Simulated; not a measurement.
All-electron atom: the tungsten ion W3+ in [Kr] 4d10 4f14 5s2 5p5.75 5d3 6d0.25 (fractional occupations, a model configuration). Calculated with a radial shooting solver on a logarithmic mesh with Libxc functionals: non-relativistic Kohn-Sham, r2SCAN, spin-polarised, spherical densities, point nucleus; open shells are filled with parallel spins first (spin-orbit coupling, left out, can overturn this in heavy ions); meta-GGA in the generalised Kohn-Sham scheme; relativity is left out, which matters for an element this heavy.

Normalised radial functions P(r) = r R(r), r in bohr:

r	5p down
0.002402	0.0042
0.003851	0.0103
0.006173	0.0242
0.009897	0.0540
0.01599	0.1115
0.02564	0.1944
0.04111	0.2535
0.06591	0.1529
0.1057	-0.1811
0.1708	-0.3420
0.2738	0.2032
0.4389	0.4995
0.7036	-0.4073
1.128	-1.0422
1.823	-0.5647
2.923	-0.0933
4.686	-0.0031
7.512	0.0000
12.04	0.0000

5p down: eigenvalue -70.216 eV, 3 radial nodes at r = 0.0841, 0.240, 0.593 bohr, <r> = 1.27 bohr, 90 % of the charge inside 1.84 bohr.

Cost: the run behind this took 0.29 s (wall time) on one thread (processor not recorded).
